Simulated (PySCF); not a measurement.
Al(H)2(Cl)(MeCN) (C2H5AlClN), SMILES CC#N.[Cl][AlH2] (of its parts, which are bonded in the computed structure), neutral, multiplicity 1. Atoms are numbered in the order given.

```xyz
10

Al     1.0597    -1.0092    -0.0944
H      1.5668    -1.4586     1.3410
H      2.0883    -0.6672    -1.2540
Cl    -0.8026    -1.8861    -0.7361
C     -0.6250     3.2083     0.8517
C     -0.0617     1.9012     0.5670
N      0.3778     0.8608     0.3386
H     -1.7124     3.1843     0.6843
H     -0.1734     3.9616     0.1888
H     -0.4260     3.4804     1.8992
```

Geometry optimised at B3LYP-D3(BJ)/def2-SVP. The structure was generated by enumeration; whether it is a known compound was not checked.

Calculation: PySCF with PBE0/pcSseg-1.

GIAO shieldings, no solvent; atoms alike by connectivity are averaged. δ = σ(ref) − σ: ¹H against TMS (σ = 31.56 ppm); ³⁵Cl against HCl (σ = 945.9 ppm); ¹³C against TMS (σ = 186.3 ppm); ¹⁵N against NH3 (σ = 267.4 ppm), references at their B3LYP-D3(BJ)/def2-TZVP geometries, non-relativistic (without spin–orbit terms, shifts of atoms bonded to Cl or Br come out too high).

| atoms | nucleus | count | δ (ppm) |
|---|---|---|---|
| H2, H3 | ¹H | 2 | … |
| H8, H9, H10 | ¹H | 3 | … |
| Cl4 | ³⁵Cl | 1 | -54.5 |
| C6 | ¹³C | 1 | … |
| C5 | ¹³C | 1 | 4.2 |
| N7 | ¹⁵N | 1 | 243.6 |

What belongs in the gaps? (The exact figures need the calculation; the answer reports its results.)


- C6, δ (ppm): 128.2
- H2, H3, δ (ppm): 4.34
- H8, H9, H10, δ (ppm): 2.64
